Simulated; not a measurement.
All-electron atom: Cf XXXVI in [Kr] 4d10 4f14 5s2 5p1. Calculated with a radial shooting solver on a logarithmic mesh with Libxc functionals: non-relativistic Kohn-Sham, PBE, spin-polarised, spherical densities, point nucleus; open shells are filled with parallel spins first (spin-orbit coupling, left out, can overturn this in heavy ions); relativity is left out, which matters for an element this heavy. Some entries of the table are withheld. Estimate them.

orbital  occ.  eigenvalue (eV)  <r^2> (bohr^2)
1s up       1        -115666.2       0.0003177
1s down     1        -115665.9       0.0003177
2s up       1        -21228.01        0.004852
2s down     1        -21227.83        0.004852
2p up       3        -20620.01        0.003555
2p down     3        -20619.70        0.003556
3s up       1        -6252.788         0.02885
3s down     1        -6252.574         0.02885
3p up       3        -5951.772         0.02622
3p down     3        -5951.503         0.02622
3d up       5        -5390.681         0.01969
3d down     5        -5390.419         0.01969
4s up       1        -2381.332          0.1239
4s down     1        -2380.806          0.1238
4p up       3        -2238.538          0.1229
4p down     3        -2237.977          0.1228
4d up       5        -1972.200          0.1186
4d down     5        -1971.628          0.1185
4f up       7              (1)          0.1040
4f down     7              (2)          0.1039
5s up       1        -1218.300             (3)
5s down     1        -1215.116             (4)
5p up       1        -1153.831          0.4281
5p down     0        -1150.661          0.4281

Answer. 
(1) 4f up eigenvalue (eV): -1602.608
(2) 4f down eigenvalue (eV): -1602.073
(3) 5s up <r^2> (bohr^2): 0.4146
(4) 5s down <r^2> (bohr^2): 0.4146

Cost: the run behind this needed 0.2 s (wall time) on one thread (processor not recorded).
